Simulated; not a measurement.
`[F][Sn]([F])([F])[SiH3]` + `[CH3][AlH][OH]` → `[CH3][AlH][O][SiH3]` + `[F][SnH]([F])[F]` at 700 K and 1 bar (cleavage of the Si–Sn bond).

Calculated with an electronic-structure code (gas phase, PBE0-D4/def2-TZVP geometries, no zero-point term in ΔE). CBS: MP2 limit from def2 TZ/QZ plus the TZ coupled-cluster correction, frozen cores. Elements past krypton have def2 core potentials. For Sn outer-core shells are correlated without core-valence functions, which leaves a few kJ/mol of doubt a bond. Each species was taken in one conformer, which may not be the lowest.

```
                  species  CCSD(T)/CBS energy (Eh)  H − E (kJ/mol)  S (J/(mol·K))
`[F][Sn]([F])([F])[SiH3]`               -804.39187           160.7          498.9
         `[CH3][AlH][OH]`               -358.31021           207.1          395.2
    `[CH3][AlH][O][SiH3]`               -648.63113           272.8          520.4
       `[F][SnH]([F])[F]`               -514.09299            86.3          387.9
```

H − E and S are ideal-gas, rigid-rotor, harmonic terms from PBE0-D4/def2-TZVP, for one conformer and one mirror image of each species. 1 Eh = 2625.50 kJ/mol, R = 8.31446 J/(mol·K).

By hand: ΔE, ΔH, ΔS and ΔG.

ΔE = (-648.63113) + (-514.09299) − (-804.39187) − (-358.31021) = -0.02204 Eh = -57.9 kJ/mol. Δ(H − E) = 272.8 + 86.3 − 160.7 − 207.1 = -8.7, so ΔH = -66.6 kJ/mol. ΔS = 520.4 + 387.9 − 498.9 − 395.2 = 14.2 J/(mol·K). ΔG = -66.6 − 700 × (14.2)/1000 = -76.5 kJ/mol.

By hand: the equilibrium constant, and the temperature at which ΔG would vanish if ΔH and ΔS stayed fixed.

log₁₀ K = −ΔG/(RT ln 10) = 5.7. ΔH and −TΔS have one sign here, so there is no such temperature.

The number of gas molecules stays the same, so ΔS is small and ΔH decides. A doubt of 5 kJ/mol in ΔE shifts log₁₀ K by 0.4 here. Other conformers and mirror images would add mixing entropy, several J/(mol·K) or more a flexible species. Modes under 60 cm⁻¹, often nearly free rotors, make the harmonic entropy too high. These are equilibria of isolated gas molecules and say nothing of rates. Largest T1 diagnostic: 0.015 (customary marks: 0.02 for closed shells, 0.045 for open ones).

Wall times of runs on species here (5 to 11 atoms): PBE0-D4/def2-TZVP relaxation (4 runs), 9 to 32 s each; PBE0-D4/def2-TZVP vibrational analysis (4 runs), 41 s to 3.6 min each. They ran on 2 to 4 threads of Intel Xeon Platinum 8375C (where recorded). Some hosts were shared, and the program was a development build.
